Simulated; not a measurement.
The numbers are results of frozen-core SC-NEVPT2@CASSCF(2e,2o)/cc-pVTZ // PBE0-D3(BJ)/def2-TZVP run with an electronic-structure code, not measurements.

Input:
```yaml
crystal:
  periodic: [false, false, false]
  atoms:
    - { symbol: Cl, position_ang: [1.394857, -0.327817, -0.000004] }
    - { symbol: C, position_ang: [-0.000402, 0.657337, -0.000001] }
    - { symbol: Cl, position_ang: [-1.394455, -0.329521, 0.000005] }
basis:
  gaussian: { orbitals: cc-pVTZ }
correlation:
  method: sc_nevpt2
  active_space: { window: { electrons: 2, orbitals: 2 } }
```

Output:

```
Functional definition: HF
587 factors; integrals over basis functions are off by at most 6.4e-4 eV
mean field evaluation 1: about -26034.5813 eV, gradient 1.8e1 eV
mean field evaluation 2: about -26034.7667 eV, gradient 1.8e1 eV
mean field evaluation 4: about -26035.9348 eV, gradient 2.8e0 eV
mean field evaluation 8: about -26036.0306 eV, gradient 3.7e-1 eV
mean field evaluation 16: about -26036.0320 eV, gradient 2.0e-6 eV
mean field -26036.03204495 eV, -956.8065297957 hartree, gradient 2.0e-6 eV, S^2 0.000000; 0 other end points of the search recorded, 0 dependent functions left out; unrestricted orbitals would lower it
reference -26036.03204495 eV, -956.8065297957 hartree; 20, 20 occupied and 78, 78 virtual orbitals, 587 factors
state -26036.59704695 eV, -956.8272932362 hartree
state -26036.59704695 eV, -956.8272932362 hartree; corrected -26049.82559164 eV, -957.3134332867 hartree
Total energy: -26049.82559164 eV, -957.3134332867 hartree
```
